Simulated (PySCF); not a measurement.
The aim was a calculation of C₄H₉NaO, singlet, at a GFN2-xTB geometry (such geometries of metal compounds can be far from the true shape) with M06L/3-21G (PySCF).

The PySCF input:
```python
from pyscf import gto, scf, dft

mol = gto.Mole()
mol.atom = '''
    Na    1.41416953    1.64452484    0.99121953
    O     0.00638526    0.48438095    0.82645381
    C    -0.34210795   -0.36358128   -0.18034111
    C     0.75261015   -1.42345878   -0.42643827
    C    -1.65128625   -1.09921080    0.19043998
    C    -0.57667651    0.39883633   -1.50187583
    H     0.46412264   -2.11615523   -1.21272031
    H     0.92429880   -1.97817725    0.49249473
    H     1.68367264   -0.92366625   -0.71262686
    H    -1.49879107   -1.65142879    1.11299942
    H    -1.95379042   -1.78388005   -0.59743711
    H    -2.43541732   -0.36628070    0.35593475
    H     0.34667865    0.90926824   -1.79481754
    H    -1.35327420    1.14432514   -1.35006294
    H    -0.87968312   -0.27433875   -2.29951818
'''
mol.basis = '3-21g'
mol.verbose = 4
mol.build()

mf = dft.RKS(mol)
mf.xc_code = 'm06l'
mf.kernel()
```

What the program printed (banner, timings and long lists left out):

```
PySCF version 2.14.0

[INPUT] verbose = 4
[INPUT] num. atoms = 15
[INPUT] num. electrons = 52
[INPUT] charge = 0
[INPUT] spin (= nelec alpha-beta = 2S) = 0
[INPUT] symmetry False subgroup None
[INPUT] Mole.unit = angstrom
[INPUT] Symbol           X                Y                Z      unit          X                Y                Z       unit  Magmom
[...]
nuclear repulsion = 269.069949106723
number of shells = 50
number of NR pGTOs = 129
number of NR cGTOs = 76
basis = 3-21g
ecp = {}

******** <class 'pyscf.dft.rks.RKS'> ********
method = RKS
initial guess = minao
damping factor = 0
level_shift factor = 0
DIIS = <class 'pyscf.scf.diis.CDIIS'>
diis_start_cycle = 1
diis_space = 8
diis_damp = 0
SCF conv_tol = 1e-09
SCF conv_tol_grad = None
SCF max_cycles = 50
direct_scf = True
direct_scf_tol = 1e-13
XC library pyscf.dft.libxc version 7.1.2
    S. Lehtola, C. Steigemann, M. J. T. Oliveira, and M. A. L. Marques,  SoftwareX 7, 1–5 (2018)
XC functionals = LDA,VWN
    P. A. M. Dirac,  Math. Proc. Cambridge Philos. Soc. 26, 376 (1930)
    F. Bloch,  Z. Phys. 57, 545 (1929)
    S. H. Vosko, L. Wilk, and M. Nusair,  Can. J. Phys. 58, 1200 (1980)
radial grids:
    Treutler-Ahlrichs [JCP 102, 346 (1995); DOI:10.1063/1.469408] (M4) radial grids

becke partition: Becke, JCP 88, 2547 (1988); DOI:10.1063/1.454033
pruning grids: <function nwchem_prune>
grids dens level: 3
symmetrized grids: False
atomic radii adjust function: <function treutler_atomic_radii_adjust>
small_rho_cutoff = 0
<class 'pyscf.dft.rks.RKS'> does not have attributes  xc_code
Set gradient conv threshold to 3.16228e-05
Initial guess from minao.
tot grids = 176928
init E= -390.20100912252
[...]
cycle= 1 E= -389.950373538864  delta_E= 0.251  |g|=  1.1  |ddm|=  3.4
[...]
cycle= 2 E= -384.431080641088  delta_E= 5.52  |g|= 3.46  |ddm|= 4.08
[...]
cycle= 3 E= -390.115456154792  delta_E= -5.68  |g|= 0.644  |ddm|= 3.92
[...]
cycle= 4 E= -390.200076600034  delta_E= -0.0846  |g|= 0.323  |ddm|= 1.24
[...]
cycle= 5 E= -390.220193913739  delta_E= -0.0201  |g|= 0.151  |ddm|= 0.553
[...]
cycle= 6 E= -390.226976529283  delta_E= -0.00678  |g|= 0.0455  |ddm|= 0.198
[...]
cycle= 7 E= -390.227374186631  delta_E= -0.000398  |g|= 0.0138  |ddm|= 0.0533
[...]
cycle= 8 E= -390.227417116387  delta_E= -4.29e-05  |g|= 0.00561  |ddm|= 0.0176
[...]
cycle= 9 E= -390.227425699385  delta_E= -8.58e-06  |g|= 0.00105  |ddm|= 0.00694
[...]
cycle= 10 E= -390.22742600521  delta_E= -3.06e-07  |g|= 0.000193  |ddm|= 0.00176
[...]
cycle= 11 E= -390.227426013969  delta_E= -8.76e-09  |g|= 7.02e-05  |ddm|= 0.000191
[...]
cycle= 12 E= -390.227426015133  delta_E= -1.16e-09  |g|= 2.29e-05  |ddm|= 6.9e-05
[...]
cycle= 13 E= -390.227426015268  delta_E= -1.36e-10  |g|= 1.46e-06  |ddm|= 3e-05
[...]
Extra cycle  E= -390.227426015266  delta_E= 2.16e-12  |g|= 3.25e-06  |ddm|= 7.66e-06
converged SCF energy = -390.227426015266
```

Problem. What went wrong, and how is it mended?

Solution. The functional was set on a name that is no attribute, so the default LDA ran. The run ends without an error, but with the wrong result: -390.22743 Eh against -393.07861 Eh for the correct input (2.85 Eh). Signs: functional in use LDA,VWN in place of m06l. Mend: mf.xc.
```diff
 mf = dft.RKS(mol)
-mf.xc_code = 'm06l'
+mf.xc = 'm06l'
 mf.kernel()
```
